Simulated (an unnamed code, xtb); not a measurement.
**Two conformers of CH3BF2**

Structure I: `FBCF`, a singlet. Structure II: `FBCF`, a singlet. Both are isolated molecules in the gas phase, relaxed with B3LYP/6-31G*.

I (Å):

```csv
atom,x (Å),y (Å),z (Å)
C,1.3299,0.5206,-0.7362
B,-0.1997,0.2170,-0.5448
F,-0.9925,1.0784,0.0706
F,1.7178,1.7467,-0.2025
H,1.5851,0.4982,-1.8090
H,-0.6817,-0.8015,-0.9523
H,1.9318,-0.2797,-0.2739
```

II (Å):

```csv
atom,x (Å),y (Å),z (Å)
C,0.1953,-0.5803,0.1319
B,-0.6156,0.7662,0.0440
F,-0.2019,-1.4930,-0.8443
F,-0.3273,1.7209,0.9240
H,0.0703,-1.0443,1.1239
H,-1.4712,0.9835,-0.7611
H,1.2756,-0.3906,0.0223
```

Task: Which of the two would you expect CCSD(T)/def2-TZVP electronic energies to favour?

Result: Too close to call at this level: CCSD(T)/def2-TZVP gives E(II) − E(I) = −0.32 kJ/mol.

The same difference at several levels:

```json
{"level": "B3LYP/6-31G*", "geometry": "B3LYP/6-31G*", "E(II) − E(I) (kJ/mol)": "+1.74", "departure from the last row (kJ/mol)": "+2.06", "job, with rough time for the two": "optimisation, 38 s"}
{"level": "HF/def2-TZVP", "geometry": "B3LYP/6-31G*", "E(II) − E(I) (kJ/mol)": "−1.73", "departure from the last row (kJ/mol)": "−1.41", "job, with rough time for the two": "part of the CCSD(T) run"}
{"level": "MP2/def2-TZVP", "geometry": "B3LYP/6-31G*", "E(II) − E(I) (kJ/mol)": "−0.21", "departure from the last row (kJ/mol)": "+0.11", "job, with rough time for the two": "part of the CCSD(T) run"}
{"level": "CCSD(T)/def2-TZVP", "geometry": "B3LYP/6-31G*", "E(II) − E(I) (kJ/mol)": "−0.32", "departure from the last row (kJ/mol)": "", "job, with rough time for the two": "single point, 2.5 min"}
```

The largest departure from CCSD(T)/def2-TZVP is that of B3LYP/6-31G*, 2.06 kJ/mol. Levels run at GFN2-xTB geometries aren't shown.

With harmonic frequencies from B3LYP/6-31G* (ideal gas, rigid rotor, one conformer each, 298.15 K, 1 atm): the zero-point term adds −0.72 kJ/mol; ΔH is −0.73 and ΔG −1.38 kJ/mol.

The correlated steps freeze 4 core orbitals. Run with the unnamed code; the last row on 1 thread of AMD EPYC (Zen 3) on a shared host.

Cost: 12 timed runs behind this (inputs of 7 atoms) took 0.36 s to 2.4 min of wall time each (median 11 s), on one thread of AMD EPYC (Zen 3). The machines were shared, and the unnamed code was a development build.
